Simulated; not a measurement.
A set of 12 reactions (ligand exchange), with CCSD(T)/CBS values in kJ/mol:

```json
{"reaction": "`C=[CH][AlH2]` + `CCO` → `CC[O][AlH2]` + `C=C`", "ΔE": "-132.4"}
{"reaction": "`CN(C)B(O)F` + CH₃OH → `COB(O)F` + `CNC`", "ΔE": "-25.4"}
{"reaction": "`[OH][Al]([SiH3])[SnH3]` + `OC(F)(F)F` → `FC(F)(F)[O][SnH3]` + `[OH][AlH][SiH3]`", "ΔE": "7.2"}
{"reaction": "`CSC(O)[SiH3]` + `[CH3][In]([OH])[F]` → `[CH3][In]([F])[O][SiH3]` + `CSCO`", "ΔE": "-134.8"}
{"reaction": "`O=C(S)[NH][GeH3]` + `[CH3][AlH][SH]` → `[CH3][AlH][S][GeH3]` + `NC(=O)S`", "ΔE": "-22.5"}
{"reaction": "`F[Si](F)(Cl)[SiH](Cl)Cl` + HI → `Cl[SiH](Cl)I` + `F[SiH](F)Cl`", "ΔE": "-100.8"}
{"reaction": "`F[SiH2]P` + `C=N` → `C=N[SiH2]F` + PH₃", "ΔE": "-34.2"}
{"reaction": "`BB(N)[SiH3]` + `[BH2][AlH][OH]` → `[BH2][AlH][O][SiH3]` + `BBN`", "ΔE": "-116.1"}
{"reaction": "`P[PH][GaH2]` + CH₃SH → `CSP` + `[PH2][GaH2]`", "ΔE": "-3.5"}
{"reaction": "`C[SiH](C)[AlH][NH2]` + `BO` → `BO[SiH](C)C` + `[NH2][AlH2]`", "ΔE": "-102.6"}
{"reaction": "`[F][AlH][CH2]S` + `C[SeH]` → `C[Se][AlH][F]` + CH₃SH", "ΔE": "-122.4"}
{"reaction": "`BOB[SiH3]` + `BN` → `BN[SiH3]` + `BOB`", "ΔE": "-62.7"}
```

Program: an electronic-structure code. Geometries: PBE0-D4/def2-TZVP. ΔE: electronic, gas phase. CCSD(T)/CBS is the MP2 limit (def2-TZVPP, def2-QZVPP) plus CCSD(T) − MP2 in def2-TZVPP, frozen cores. This one scheme is used for every species. Functionals use def2-TZVPP. B3LYP here is the variant with VWN-RPA as its local correlation; programs differ in this. Elements past krypton have def2 core potentials. For Ga, Ge, I, In, Se, Sn outer-core shells are correlated without core-valence functions, which leaves a few kJ/mol of doubt a bond. Scalar relativity is left out up to krypton. Each species was taken in one conformer, which may not be the lowest.

**Question.** Give the mean, mean absolute and largest difference (level minus CCSD(T)/CBS, kJ/mol) for: PBE-D4, r2SCAN-D4, PBE0-D4, B3LYP-D4, ωB97X-V, ωB97M-V, B2PLYP, PBE, PBE0, SCS-MP2/def2-TZVPP, CCSD/def2-TZVPP, CCSD(T)/def2-TZVPP, SCS-MP2/def2-QZVPP, HF/CBS(def2). (Estimate.)

**Answer.** The program gave:
```tsv
level	mean	mean absolute	largest
PBE-D4	11.8	13.1	28.5
r2SCAN-D4	2.1	3.3	8.3
PBE0-D4	7.6	8.9	17.2
B3LYP-D4	-0.3	4.1	14.5
ωB97X-V	0.2	3.3	10.1
ωB97M-V	-1.0	3.1	-6.9
B2PLYP	-3.0	4.1	-9.2
PBE	10.9	12.3	26.7
PBE0	6.7	8.4	17.0
SCS-MP2/def2-TZVPP	-5.1	6.1	-12.6
CCSD/def2-TZVPP	-1.1	3.6	7.0
CCSD(T)/def2-TZVPP	1.1	2.1	7.8
SCS-MP2/def2-QZVPP	-6.0	6.5	-13.4
HF/CBS(def2)	-17.3	17.8	-41.5
```

The largest T1 diagnostic in the set is 0.016, for `[CH3][In]([OH])[F]` (customary mark 0.02).

CCSD(T)/CBS is a level of theory with its own doubt, and the functionals carry their triple-zeta basis error, so these figures describe this set and don't rank the functionals.

Wall-clock times of runs on species here (2 to 15 atoms): PBE-D4/def2-TZVPP single point (47 runs), 0.4 to 15 s each on 2 to 4 threads, plus one NVIDIA H100 GPU for 2 of the runs; B97M-V/def2-TZVPP single point (43 runs), 0.9 to 21 s each on 2 to 4 threads, plus one NVIDIA H100 GPU for 2 of the runs; MP2/def2-QZVPP single point (35 runs), 6 to 39 s each on 2 to 4 threads, plus one NVIDIA H100 GPU for 2 of the runs; PBE0-D4/def2-TZVP vibrational analysis (42 runs), 3.6 s to 3.6 min each on 2 to 4 threads, plus one NVIDIA H100 GPU for 2 of the runs. They ran on various AMD EPYC, Arm Neoverse and Intel Xeon processors (where recorded). Some hosts and some GPUs were shared, and the program was a development build.
